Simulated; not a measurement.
Reactions of `[SiH3][SbH][SiH3]`.

Gas-phase electronic energies from the program, PBE0-D4/def2-TZVP geometries. CBS: MP2 limit from def2 TZ/QZ plus the TZ coupled-cluster correction, frozen cores. Elements past krypton have def2 core potentials. For Sb outer-core shells are correlated without core-valence functions, which leaves a few kJ/mol of doubt a bond. One conformer a species, not always the lowest. Close contacts that the SMILES don't draw, and that count in the energies: S···Al 2.52 Å in `[AlH2][SiH2]CS[SiH3]`.

(1) Order these by ΔE at CCSD(T)/CBS, lowest first. (Best estimate.)
A. `[SiH3][SbH][SiH3]` + `C1N[SiH2]S1` → `[SiH3][SiH]1NCS1` + `[SiH3][SbH2]`
B. `[SiH3][SbH][SiH3]` + `OB(O)Cl` → `[SiH3][SbH][Cl]` + `OB(O)[SiH3]`
C. `[SiH3][SbH][SiH3]` + `NC(O)(O)F` → `[NH2][SbH][SiH3]` + `OC(O)(F)[SiH3]`
D. `[SiH3][SbH][SiH3]` + `CO[SiH](C)F` → `[F][SbH][SiH3]` + `CO[SiH](C)[SiH3]`
E. `[SiH3][SbH][SiH3]` + `[AlH2][SiH2]CS[SiH3]` → `[SiH3][S][SbH][SiH3]` + `[AlH2][SiH2]C[SiH3]`

Largest T1 diagnostic: 0.014, for `[F][SbH][SiH3]`.

Answers

(1) E (-41.6 kJ/mol), A (+44.9 kJ/mol), C (+91.1 kJ/mol), B (+99.6 kJ/mol), D (+194.4 kJ/mol).

Wall times of runs on species here: PBE0-D4/def2-TZVP vibrational analysis (11 runs), 32 s to 5.6 min each. They ran on 2 to 4 threads of various AMD EPYC, Arm Neoverse and Intel Xeon processors (where recorded). Some shared hosts; development build.
